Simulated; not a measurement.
Po II, 83 electrons, occupied as [Hg] 6p3.

Method: Dirac Kohn-Sham, PBE, spin-unpolarised, spherical densities, point nucleus; open shells are shared between the two j in proportion to 2j + 1; computed with a radial shooting solver on a logarithmic mesh with Libxc functionals.

Energy parts (hartree):
part                       energy
total                 -22247.4046
kinetic                26150.6608
electron-nucleus      -56491.8109
Hartree                 8500.6041
exchange-correlation    -406.8586

Orbitals (lengths in bohr, moments of r in powers of bohr):
| orbital | occ. | eigenvalue (hartree) | <r^4> | <1/r> | <r> | <r^2> |
|---|---|---|---|---|---|---|
| 1s1/2 | 2 | -3422.207 | 3.131e-07 | 105.4 | 0.01553 | 0.0003352 |
| 2s1/2 | 2 | -617.3097 | 0.00004441 | 26.16 | 0.06464 | 0.005014 |
| 2p1/2 | 2 | -593.2766 | 0.00002605 | 26.08 | 0.05291 | 0.003516 |
| 2p3/2 | 4 | -502.9821 | 0.00004326 | 20.52 | 0.06208 | 0.004695 |
| 3s1/2 | 2 | -150.0324 | 0.001597 | 9.581 | 0.1681 | 0.03246 |
| 3p1/2 | 2 | -139.1853 | 0.001378 | 9.484 | 0.1587 | 0.02944 |
| 3p3/2 | 4 | -118.8977 | 0.002000 | 8.026 | 0.1754 | 0.03573 |
| 3d3/2 | 4 | -101.2328 | 0.001301 | 7.927 | 0.1521 | 0.02715 |
| 3d5/2 | 6 | -96.95038 | 0.001452 | 7.608 | 0.1571 | 0.02885 |
| 4s1/2 | 2 | -35.12981 | 0.03441 | 4.077 | 0.3698 | 0.1545 |
| 4p1/2 | 2 | -30.39534 | 0.03604 | 3.965 | 0.3704 | 0.1562 |
| 4p3/2 | 4 | -25.36236 | 0.05124 | 3.462 | 0.4052 | 0.1866 |
| 4d3/2 | 4 | -17.69024 | 0.05787 | 3.269 | 0.4079 | 0.1921 |
| 4d5/2 | 6 | -16.75146 | 0.06415 | 3.157 | 0.4189 | 0.2024 |
| 4f5/2 | 6 | -6.77447 | 0.08917 | 2.836 | 0.4261 | 0.2162 |
| 4f7/2 | 8 | -6.55481 | 0.09421 | 2.793 | 0.4321 | 0.2222 |
| 5s1/2 | 2 | -6.60849 | 0.7713 | 1.719 | 0.8100 | 0.7348 |
| 5p1/2 | 2 | -4.94364 | 1.014 | 1.599 | 0.8595 | 0.8318 |
| 5p3/2 | 4 | -3.94650 | 1.503 | 1.414 | 0.9469 | 1.010 |
| 5d3/2 | 4 | -1.60447 | 3.809 | 1.145 | 1.151 | 1.525 |
| 5d5/2 | 6 | -1.47774 | 4.393 | 1.103 | 1.190 | 1.633 |
| 6s1/2 | 2 | -0.91426 | 31.49 | 0.6413 | 2.019 | 4.583 |
| 6p1/2 | 1 | -0.55208 | 68.30 | 0.5311 | 2.409 | 6.591 |
| 6p3/2 | 2 | -0.44885 | 110.8 | 0.4647 | 2.718 | 8.390 |

The highest occupied level is 6p3/2 at -12.214 eV. The density falls to 0.001 e/bohr^3 at r = 4.36 bohr. Summed over all electrons, <r^2> = 62.61 bohr^2, which gives a Langevin (diamagnetic) susceptibility term of -49.6 x 10^-6 cm^3/mol.

Cost: the run behind this needed 0.25 s of wall time on one thread (processor not recorded).
